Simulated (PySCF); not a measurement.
# Telling isomers of C5H11NSi apart by NMR

[PySCF: geometry: GFN2-xTB; σ from GIAO-PBE0/pcSseg-1; averaged over atoms made equivalent by symmetry, fast rotation or ring inversion; in vacuum; non-relativistic; single conformer]

Scale: ¹H (σ = 31.72 ppm) and ¹³C (σ = 186.93 ppm) vs TMS (reference shieldings calculated alike). Where no couplings were computed, multiplicities follow the n + 1 count of equivalent neighbours, and m marks all less simple cases (inequivalent or close neighbours, rings, F or P nearby). Shifts are as computed. Against solution values, carbons near 30 ppm lie about +3 ppm off and those near 130 ppm about +5 ppm. Of 1309 compounds with measured shifts, 239 miss one by over three times the rms of a fit or turn the order of signals round; such compounds aren't used in these exercises. OH and NH positions are gas-phase values without hydrogen bonding to other molecules.

(1) Tabulate the signals of `[H]/N=C/[SiH2]C1CCC1`, `CC1=C[C@@H]([SiH3])NC1`, `CN([SiH3])[C@]12C[C@H]1C2`, `CC1=C[C@H](C)N[SiH2]1` and their relative energies.

(2) What is the quickest way to tell [H]/N=C/[SiH2]C1CCC1 from CC1=C[C@@H]([SiH3])NC1?

(3) What is the quickest way to tell [H]/N=C/[SiH2]C1CCC1 from CN([SiH3])[C@]12C[C@H]1C2?

(4) What is the quickest way to tell CC1=C[C@@H]([SiH3])NC1 from CN([SiH3])[C@]12C[C@H]1C2?

Answers

(1) 
```tsv
SMILES	carbon types	δC	δH	E rel. (kcal/mol)
[H]/N=C/[SiH2]C1CCC1	2×CH 3×CH2	191.0, 23.6, 20.5, 13.8	12.94 (br s, 1H), 9.36 (t, 1H), 4.43 (m, 2H), 2.53 (m, 2H), 2.29 (m, 1H), 2.21 (m, 1H), 1.97 (m, 1H), 1.76 (m, 2H)	39.8
CC1=C[C@@H]([SiH3])NC1	1×C 2×CH 1×CH2 1×CH3	145.7, 134.5, 61.8, 58.1, 16.8	5.85 (d, 1H), 3.90 (m, 1H), 3.80 (m, 1H), 3.76 (m, 3H), 3.61 (m, 1H), 1.92 (s, 3H), 1.38 (br s, 1H)	26.8
CN([SiH3])[C@]12C[C@H]1C2	1×C 1×CH 2×CH2 1×CH3	42.2, 33.9, 32.6, 8.2	4.60 (s, 3H), 2.96 (s, 3H), 2.35 (m, 1H), 1.37 (m, 2H), 0.50 (m, 2H)	54.6
CC1=C[C@H](C)N[SiH2]1	1×C 2×CH 2×CH3	155.0, 141.6, 64.0, 28.3, 21.4	6.68 (d, 1H), 5.48 (m, 1H), 5.34 (m, 1H), 4.32 (m, 1H), 2.13 (s, 3H), 1.07 (d, 3H), -0.09 (br s, 1H)	0.0
```

Energies are electronic energies at PBE0/pcSseg-1 on these geometries, without zero-point or thermal terms, each for the one conformer computed, which needn't be the lowest.

(2) Count the carbon signals: 4 against 5. The first has a C=N carbon (CH) at 191.0 ppm, the second a fully substituted alkene carbon (C) at 145.7 ppm. In the proton spectra the most deshielded non-exchanging signals are 9.36 (t, 1H) and 5.85 (d, 1H).

(3) Both give the same number of carbon signals, but DEPT or the intensities differ. The first has a C=N carbon (CH) at 191.0 ppm, the second a methyl carbon bonded to N (CH3) at 42.2 ppm. In the proton spectra the most deshielded non-exchanging signals are 9.36 (t, 1H) and 4.60 (s, 3H).

(4) Count the carbon signals: 5 against 4. The first has a fully substituted alkene carbon (C) at 145.7 ppm, the second a three-membered-ring carbon (C) at 33.9 ppm. Their most deshielded carbons lie at 145.7 and 42.2 ppm. In the proton spectra the most deshielded non-exchanging signals are 5.85 (d, 1H) and 4.60 (s, 3H).

Time and hardware: 4 timed runs behind this (PBE0/pcSseg-1 NMR shielding; inputs of 18 atoms) took 23 to 72 s of wall time each, on one thread of various AMD EPYC and Arm Neoverse processors. The hosts were shared with other jobs.
